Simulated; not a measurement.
Reactions of C3H6AlF, SMILES `C=C[CH2][AlH][F]`.

Program: an electronic-structure code. Geometries: PBE0-D4/def2-TZVP. ΔE: electronic, gas phase. CCSD(T)/CBS is the MP2 limit (def2-TZVPP, def2-QZVPP) plus CCSD(T) − MP2 in def2-TZVPP, frozen cores. This one scheme is used for every species. For Ge, Se outer-core shells are correlated without core-valence functions, which leaves a few kJ/mol of doubt a bond. Scalar relativity is left out up to krypton. Each species was taken in one conformer, which may not be the lowest. Close contacts that the SMILES don't draw, and that count in the energies: Al···F 1.96 Å in `FC[S][AlH][F]`.

Question: Order these by ΔE at CCSD(T)/CBS, lowest first. (Best estimate.)
A. `C=C[CH2][AlH][F]` + `[NH2][Zn][O]CF` → `[NH2][Zn][AlH][F]` + `C=CCOCF`
B. `C=C[CH2][AlH][F]` + `FCS` → `FC[S][AlH][F]` + `C=CC`
C. `C=C[CH2][AlH][F]` + H₂S → `[F][AlH][SH]` + `C=CC`
D. `C=C[CH2][AlH][F]` + `FB(F)[SeH]` → `[F][AlH][SeH]` + `C=CCB(F)F`
E. `C=C[CH2][AlH][F]` + `O=C=NC[SiH3]` → `O=C=[N][AlH][F]` + `C=CCC[SiH3]`
F. `C=C[CH2][AlH][F]` + GeH₄ → `[F][AlH][GeH3]` + `C=CC`
G. `C=C[CH2][AlH][F]` + `NC1(F)BN1` → `C=C[CH2][Al]([F])[F]` + `NC1BN1`
H. `C=C[CH2][AlH][F]` + H₂S → `[F][AlH][CH2]S` + `C=C`

Answer: G (-53.5 kcal/mol), E (-42.8 kcal/mol), B (-30.1 kcal/mol), C (-26.8 kcal/mol), D (-17.8 kcal/mol), F (-5.4 kcal/mol), H (+7.7 kcal/mol), A (+24.4 kcal/mol).

Largest T1 diagnostic: 0.016, for `O=C=[N][AlH][F]`.

Wall times of runs on species here (3 to 15 atoms): PBE0-D4/def2-TZVPP single point (22 runs), 0.25 to 5.5 s each on 2 to 4 threads; PBE0-D4/def2-TZVP vibrational analysis (19 runs), 2.9 s to 3 min each on 2 to 4 threads, plus one NVIDIA H100 GPU for one of the runs. They ran on various AMD EPYC and Arm Neoverse processors (where recorded). Some hosts and some GPUs were shared with other jobs. The program was a development build.
